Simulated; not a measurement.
The same substitution along the group F, Cl, I.

Isolated molecules relaxed with PBE0-D4/def2-TZVP; ΔE leaves out vibrations. CCSD(T)/CBS is the MP2 limit (def2-TZVPP, def2-QZVPP) plus CCSD(T) − MP2 in def2-TZVPP, frozen cores. This one scheme is used for every species. DFT in def2-TZVPP. def2 core potentials past Kr. For I outer-core shells are correlated without core-valence functions, which leaves a few kJ/mol of doubt a bond. Each species was taken in one conformer, which may not be the lowest.

| reaction | CCSD(T)/CBS(def2) (eV) |
| --- | --- |
| `C=C(F)S` + CH₃OH → `C=C(S)OC` + H–F | -0.43 |
| `C=C(S)Cl` + CH₃OH → `C=C(S)OC` + HCl | -0.19 |
| `C=C(S)I` + CH₃OH → `C=C(S)OC` + HI | ? |

Q: Fill in the missing values. (An estimate is asked.)

A: Computed: `C=C(S)I` + CH₃OH → `C=C(S)OC` + HI: -0.01 eV.

Largest T1 diagnostic: 0.012, for `C=C(F)S`.

Wall-clock times of runs on species here: PBE0-D4/def2-TZVP vibrational analysis (7 runs), 1.2 s to 1.9 min each. They ran on 2 threads of Arm Neoverse V2 (where recorded). Some shared hosts; development build.
